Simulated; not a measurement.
Basis-set series for C₂H₆GaNSi, SMILES `C/N=[C]1/[SiH2][GaH]1`. Total charge 0; spin multiplicity 1. All single points use the PBE0-D4/def2-TZVP geometry.

```
functional       basis  functions  energy (Eh)  HOMO (eV)  LUMO (eV)
   PBE0-D4    def2-SVP        122  -2347.85558      -5.65      -2.29
   PBE0-D4  def2-TZVPP        267  -2348.35308      -5.73      -2.35
   ωB97M-V    def2-SVP        122  -2348.18455      -7.59      -0.47
   ωB97M-V  def2-TZVPP        267  -2348.68798      -7.70      -0.55
```

Question: Give the rows for def2-QZVPP. (Estimate.)

Answer: the program gave:
```json
{"functional": "PBE0-D4", "basis": "def2-QZVPP", "functions": "510", "energy (Eh)": "-2348.41335", "HOMO (eV)": "-5.75", "LUMO (eV)": "-2.37"}
{"functional": "ωB97M-V", "basis": "def2-QZVPP", "functions": "510", "energy (Eh)": "-2348.74606", "HOMO (eV)": "-7.73", "LUMO (eV)": "-0.63"}
```

Scalar relativity is left out up to krypton.

Wall-clock times of runs on this molecule (11 atoms): PBE0-D4/def2-SVP single point, 1.7 s; PBE0-D4/def2-TZVP vibrational analysis, 3.5 min. They ran on 4 threads of AMD EPYC 7B13. The hosts were shared, and the program was a development build.
